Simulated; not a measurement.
# Molecular dynamics of Ge2H6

input.yaml

```yaml
crystal:
  periodic: [false, false, false]
  atoms:
    - { symbol: Ge, position_ang: [0.006341, 0.010457, 0.004587] }
    - { symbol: H, position_ang: [0.089841, -0.003267, 1.540791] }
    - { symbol: H, position_ang: [1.436785, 0.0759, -0.558108] }
    - { symbol: H, position_ang: [-0.743725, 1.281939, -0.428803] }
    - { symbol: Ge, position_ang: [-1.136734, -1.969539, -0.803672] }
    - { symbol: H, position_ang: [-1.903734, -2.655285, 0.340245] }
    - { symbol: H, position_ang: [-2.142019, -1.599852, -1.908129] }
    - { symbol: H, position_ang: [-0.128356, -2.976653, -1.38331] }
basis:
  gaussian: { orbitals: def2-mTZVP }
hamiltonian:
  xc: pbe0
  dispersion: d4
md:
  timestep: 0.25
  n_steps: 150
  ensemble: nve
  temperature: 3000.0
  initial_velocities: maxwell_boltzmann
  seed: 52154
```

Launched with:

```bash
$ dft run input.yaml --threads 1 --pin off --max-ram 2048MiB --backend cpu --events-out ev --progress --plain --runs-dir out
```

It starts from a relaxed structure.

Output, in part (step lines, the closing report, with atoms numbered from 0):

```
md step     0: t =     0.00 fs  T =  3000.0 K  F+E_penalty+E_count = -113119.50421902 eV  E_kin = 2.326680 eV  conserved = -113117.17753904 eV  (21 SCF iters)
[... lines left out ...]
Total energy: -113118.28931699 eV, -4157.0204580690 hartree
Atom 0 at    -0.030959    -0.029117    -0.010774 Å, force     3.237139     2.540763     0.028186 eV/Å
Atom 1 at     0.907194    -0.020923     1.269564 Å, force    -0.480725    -0.680178    -0.321833 eV/Å
Atom 2 at     1.154507     0.411658    -1.105560 Å, force    -1.017231    -0.742070     0.696540 eV/Å
Atom 3 at    -0.449068     1.454410     0.210331 Å, force    -0.915633    -0.385018    -0.199474 eV/Å
Atom 4 at    -1.118315    -1.945973    -0.790776 Å, force     0.100953    -0.578977     0.511086 eV/Å
Atom 5 at    -2.361741    -2.017955     0.293513 Å, force     0.931939    -0.451472    -1.368093 eV/Å
Atom 6 at    -1.401735    -1.451221    -2.303763 Å, force    -0.088138    -0.872351     1.066523 eV/Å
Atom 7 at     0.120098    -3.099719    -0.583758 Å, force    -1.768305     1.169303    -0.412935 eV/Å
Dipole moment:    -0.312411    -0.339689    -0.094255 e Å
```

The steps, from the saved trajectory:

| time (fs) | T (K) | potential energy less start (eV) | conserved less start (meV/atom) |
| --- | --- | --- | --- |
| 0 | 3000 | 0.000 | 0.00 |
| 1.25 | 2836 | 0.128 | 0.02 |
| 2.5 | 2419 | 0.451 | 0.06 |
| 3.75 | 1923 | 0.836 | 0.10 |
| 5 | 1496 | 1.168 | 0.12 |
| 6.25 | 1210 | 1.389 | 0.12 |
| 7.5 | 1060 | 1.506 | 0.10 |
| 8.75 | 973 | 1.573 | 0.07 |
| 10 | 860 | 1.660 | 0.07 |
| 11.25 | 711 | 1.776 | 0.10 |
| 12.5 | 653 | 1.821 | 0.14 |
| 13.75 | 830 | 1.684 | 0.13 |
| 15 | 1211 | 1.388 | 0.08 |
| 16.25 | 1621 | 1.070 | 0.04 |
| 17.5 | 1889 | 0.862 | 0.03 |
| 18.75 | 1962 | 0.805 | 0.04 |
| 20 | 1903 | 0.851 | 0.07 |
| 21.25 | 1821 | 0.915 | 0.09 |
| 22.5 | 1792 | 0.938 | 0.09 |
| 23.75 | 1821 | 0.915 | 0.07 |
| 25 | 1841 | 0.899 | 0.05 |
| 26.25 | 1754 | 0.967 | 0.04 |
| 27.5 | 1524 | 1.145 | 0.06 |
| 28.75 | 1243 | 1.364 | 0.10 |
| 30 | 1073 | 1.496 | 0.12 |
| 31.25 | 1103 | 1.472 | 0.10 |
| 32.5 | 1259 | 1.351 | 0.06 |
| 33.75 | 1381 | 1.256 | 0.05 |
| 35 | 1401 | 1.241 | 0.07 |
| 36.25 | 1385 | 1.253 | 0.10 |
| 37.5 | 1435 | 1.215 | 0.11 |

The run went to its last step. The conserved energy stayed within 0.14 meV per atom of its start (net change 0.11 meV per atom), so the integration is sound. A run of 0.037 ps of so small a system gives no equilibrium averages.

The same pairs are bonded in the first frame and the last. Pairs count as bonded within 1.25 times the sum of covalent radii (0.12 Å more for H–H).

Last frame:

```xyz
8
Properties=species:S:1:pos:R:3
Ge -0.031 -0.029 -0.011
H 0.907 -0.021 1.270
H 1.155 0.412 -1.106
H -0.449 1.454 0.210
Ge -1.118 -1.946 -0.791
H -2.362 -2.018 0.293
H -1.402 -1.451 -2.304
H 0.120 -3.100 -0.584
```

The run took 10 min on 1 thread of Arm Neoverse V1, with other jobs on the host, peak memory 0.19 GiB.
